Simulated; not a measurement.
CHNOSi, SMILES `[C-]#[N+][Si]O` (lower singlet) (charge 0, multiplicity 1). This singlet lies 2.52 eV below the relaxed triplet at the level frozen-core CCSD(T)/cc-pVTZ // PBE0-D3(BJ)/def2-TZVP.

Cartesian coordinates (Å):
```xyz
5

C      2.1071    -0.5369     0.1126
N      1.0739     0.0088    -0.0214
Si    -0.2703     1.1470    -0.3151
O     -1.5300     0.1488    -0.0145
H     -1.3808    -0.7677     0.2384
```
Charge 0, multiplicity 1.

### Question
Give the natural occupations of the active orbitals, the CASSCF energy and the corrected energy for frozen-core fic-MRCISD+Q@CASSCF(6e,6o)/cc-pVTZ // PBE0-D3(BJ)/def2-TZVP.

### Answer

```json
{
 "natural_occupations": "1.98, 1.96, 1.96, 0.04, 0.04, 0.02",
 "CASSCF energy": "-456.8919 Ha",
 "corrected_energy": "-457.4724 Ha",
 "weight_of_the_reference": "0.878"
}
```
